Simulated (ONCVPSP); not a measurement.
# Scattering properties, ONCV potential for Ce (Z = 58)

ONCVPSP 4.0.1 input, shortened (lines: element, Z, core and valence counts, functional; n l f; lmax; l rc ep ncon nbas qcut; lloc lpopt rc5 dvloc0; l nproj debl; icmod fcfact rcfact), PBE, fully relativistic:

```
  Ce 58.00    9    5        4      upf
    1    0    2.00
    2    0    2.00
    2    1    6.00
    3    0    2.00
    3    1    6.00
    3    2   10.00
    4    0    2.00
    4    1    6.00
    4    2   10.00
    4    3    1.00
    5    0    2.00
    5    1    6.00
    5    2    1.00
    6    0    1.50
    3
    0    2.75    0.00    4    8    4.10
    1    3.00    0.00    4    7    4.50
    2    2.75    0.00    3    7    3.30
    3    0.95    0.00    4    8   19.80
    4    5    0.75    4.00
    0    2    1.40
    1    3    2.10
    2    2    3.20
    3    2    0.70
    0    0.00    0.00
```

Open shells are filled in proportion to 2j + 1.

The phase is arctan(r·R′/R) of the radial function R(r), unwrapped; energies in Ha, scanned from -3 to 5 Ha. A pole is an energy at which the radial function vanishes at the test radius. The pseudo phase is shifted by a multiple of π to meet the all-electron one at the reference energy, and phase errors are pseudo minus all-electron; the curves can meet again beyond the range given. Levels narrower than the energy grid can be missing from the lists of poles. Where the grid stepped over a known ghost or core level, its pole and its step of π were put in at the level’s energy.

```
channel  radius (bohr)  reference energy (Ha)  poles, all-electron       poles, pseudo  unbroken range about the reference energy with phases within 0.05 rad  phase error 1 Ha above the reference energy (rad)
      s           2.79                  -0.22          -1.51, 1.78   -1.51, 1.45, 2.43                                                              below 1.5                                             -0.009
   p3/2           3.05                  -0.93          -0.82, 1.83         -0.82, 1.83                                                        the whole range                                             -0.000
   p1/2           3.05                  -1.03          -0.95, 1.68  -2.51, -0.95, 1.68                                                             above -2.5                                             -0.000
   d5/2           2.79                  -0.21           0.35, 3.68          0.35, 3.69                                                              below 1.5                                             +0.004
   d3/2           2.79                  -0.21           0.32, 3.63          0.33, 3.65                                                              below 1.4                                             +0.005
   f7/2           0.96                  -0.30                 3.14                3.14                                                        the whole range                                             -0.000
   f5/2           0.96                  -0.31                 3.09                3.09                                                        the whole range                                             -0.000
```

Note: ghosts flagged at negative energy: s at -405.3 eV, p3/2 at -83.9 eV, p1/2 at -68.4 eV, d3/2 at -719.2 eV; GHOST(+) flagged for s at 49.2 eV, d5/2 at 170.9 eV. A true bound ghost makes a file unfit for plane-wave use.

Phases in the p1/2 channel:

```tsv
E (Ha)	all-electron	pseudo
-2.98	1.398	4.539
-2.54	1.375	4.516
-2.10	1.340	1.340
-1.66	1.270	1.270
-1.22	0.824	0.824
-0.78	-1.740	-1.740
-0.34	-2.010	-2.010
0.10	-2.939	-2.940
0.54	-4.286	-4.286
0.98	-4.561	-4.561
1.42	-4.668	-4.668
1.86	-4.739	-4.739
2.30	-4.812	-4.812
2.74	-4.935	-4.935
3.18	-5.462	-5.462
3.62	-7.372	-7.372
4.06	-7.669	-7.670
4.50	-7.757	-7.758
4.94	-7.804	-7.806
```

The ONCVPSP run behind this took 10 s on one thread (processor not recorded).
